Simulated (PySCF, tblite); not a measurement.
Isomers of C6H11PS, one GFN2-xTB conformer each. Single-point energies are computed at PBE0/pcSseg-1 (PySCF, gas phase, no added dispersion term), electronic only.

Question: Rank them by PBE0/pcSseg-1 energy, lowest first (kJ/mol).
A. `[CH3:1][CH2:2][C:3]1=[C:4]([CH3:5])[P@@:6]1([CH3:7])=[S:8]` with C1–C2–C3–C4 138°
B. `[CH3:1][C:2]1=[CH:3][P@@:4]([CH3:5])(=[S:6])[CH2:7][CH2:8]1` with C2–C3–P4–C5 99°, C3–P4–C7–C8 17°, P4–C7–C8–C2 -22°, C1–C2–C8–C7 -164°

Answer: B (0.0), A (149.3).

As drawn, the higher has a three-membered ring, which the lower lacks. GFN2-xTB itself gives, in the same order: 0.0, 186.1. Both levels put the same isomer lowest.

Question: Which frontier levels, dipoles and rotational constants go with these structures?

Answer: 
| SMILES | HOMO (eV, PBE0/pcSseg-1) | LUMO (eV) | dipole (D) | A, B, C (MHz) |
| --- | --- | --- | --- | --- |
| CC1=C[P@@](C)(=S)CC1 | -6.19 | -0.48 | 5.71 | 2565, 930.2, 884.6 |
| CCC1=C(C)[P@@]1(C)=S | -6.09 | -0.25 | 5.26 | 1588, 1022, 844.6 |

Question: What happens when harmonic zero-point energies from GFN2-xTB frequencies are added?

Answer: 
```
              SMILES  ZPE (kJ/mol)  electronic (kJ/mol)  with ZPE (kJ/mol)
CC1=C[P@@](C)(=S)CC1         402.3                  0.0                0.0
CCC1=C(C)[P@@]1(C)=S         398.3                149.3              145.3
```

The zero-point energies span 4.0 kJ/mol. The order is unchanged.

Wall times with 19 atoms in the input, where recorded: PBE0/pcSseg-1 NMR shielding in PySCF (2 runs), 84 to 96 s each. They ran on one thread of Arm Neoverse N1 (where recorded). Each time covers all that its run computed. Some hosts were shared with other jobs, which can slow a run.
